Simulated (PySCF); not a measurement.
PySCF was given this input for the cation (CH3)3C–Te⁺, held as a closed-shell singlet at a fixed GFN2 geometry. In this geometry one methyl group is bent towards Te, and one of its C–H bonds is stretched, with the hydrogen (H9) in close contact with Te. A triplet, which may well lie lower in such a cation, was not tried:
```python
from pyscf import gto, scf, dft

mol = gto.M(
    atom='''
C    -1.214969    1.155709   -1.636447
C    -0.715999   -0.140974   -1.066523
C     0.658266   -0.578572   -1.507682
C    -1.754504   -1.220492   -0.960147
Te    0.482077    0.131306    0.845938
H    -2.081760    1.520240   -1.088599
H    -1.534241    0.987748   -2.666128
H    -0.447075    1.928696   -1.641150
H     1.465701   -0.521795   -0.664042
H     0.695869   -1.634000   -1.779495
H     1.084615    0.078100   -2.266783
H    -2.626025   -0.876788   -0.406371
H    -1.366999   -2.122793   -0.488040
H    -2.094870   -1.481353   -1.963388
''',
    basis='def2-sv(p)',
    ecp={'Te': 'def2-sv(p)'},
    charge=1,
    spin=0,
    verbose=4,
)

mf = dft.RKS(mol)
mf.xc = 'pbe0'
mf.kernel()
```

Problem. Predict the HOMO energy from PySCF with PBE0/def2-SV(P).

Solution. -11.85 eV

Problem. Estimate the nuclear repulsion energy that PBE0/def2-SV(P) returns for this input.

Solution. 273.8621 Eh

Problem. Estimate the Mulliken (on the basis functions themselves) charges in atom order that PBE0/def2-SV(P) returns for this input.

Solution. C1 -0.24, C2 -0.49, C3 -0.32, C4 -0.24, Te5 0.46, H6 0.18, H7 0.19, H8 0.17, H9 0.24, H10 0.25, H11 0.25, H12 0.18, H13 0.17, H14 0.19

Problem. Estimate the HOMO-LUMO gap that PBE0/def2-SV(P) returns for this input.

Solution. 2.71 eV

Problem. What number of basis functions does PBE0/def2-SV(P) give?

Solution. 100

Problem. Roughly what does it cost on one core?

Solution. roughly 13 core-seconds.
